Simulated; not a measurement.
`CO[SiH2]CCl` + H–F → `CO[SiH2]F` + `CCl` at 600 K and 1 bar (ligand exchange at the Si–C bond).

Isolated molecules relaxed with PBE0-D4/def2-TZVP; ΔE leaves out vibrations. CBS: MP2 limit from def2 TZ/QZ plus the TZ coupled-cluster correction, frozen cores. This one scheme is used for every species. One conformer a species, not always the lowest.

```csv
species,CCSD(T)/CBS energy (Eh),H − E (kJ/mol),S (J/(mol·K))
`CO[SiH2]CCl`,-904.37933,297.6,464.1
H–F,-100.39570,42.3,194.0
`CO[SiH2]F`,-505.20189,214.8,391.4
`CCl`,-499.63220,125.0,268.9
```

H − E and S are ideal-gas, rigid-rotor, harmonic terms from PBE0-D4/def2-TZVP, for one conformer and one mirror image of each species. 1 Eh = 2625.50 kJ/mol, R = 8.31446 J/(mol·K).

Q: By hand: ΔE, ΔH, ΔS and ΔG.

A: ΔE = (-505.20189) + (-499.63220) − (-904.37933) − (-100.39570) = -0.05906 Eh = -155.1 kJ/mol. Δ(H − E) = 214.8 + 125.0 − 297.6 − 42.3 = -0.1, so ΔH = -155.2 kJ/mol. ΔS = 391.4 + 268.9 − 464.1 − 194.0 = 2.2 J/(mol·K). ΔG = -155.2 − 600 × (2.2)/1000 = -156.5 kJ/mol.

Q: By hand: the equilibrium constant, and the temperature at which ΔG would vanish if ΔH and ΔS stayed fixed.

A: log₁₀ K = −ΔG/(RT ln 10) = 13.6. ΔH and −TΔS have one sign here, so there is no such temperature. One of them is within its doubt of zero, so this could turn.

The number of gas molecules stays the same, so ΔS is small and ΔH decides. A doubt of 5 kJ/mol in ΔE shifts log₁₀ K by 0.4 here. Other conformers and mirror images would add mixing entropy, several J/(mol·K) or more a flexible species. These are equilibria of isolated gas molecules and say nothing of rates. Largest T1 diagnostic: 0.011 (customary marks: 0.02 for closed shells, 0.045 for open ones).

Wall-clock times of runs on species here (2 to 12 atoms): PBE0-D4/def2-TZVP relaxation (4 runs), 0.76 to 41 s each; PBE0-D4/def2-TZVP vibrational analysis (4 runs), 1.2 s to 2.7 min each. They ran on 2 to 4 threads of Arm Neoverse V2 (where recorded). Some hosts were shared, so the times are rough. The program was a development build.
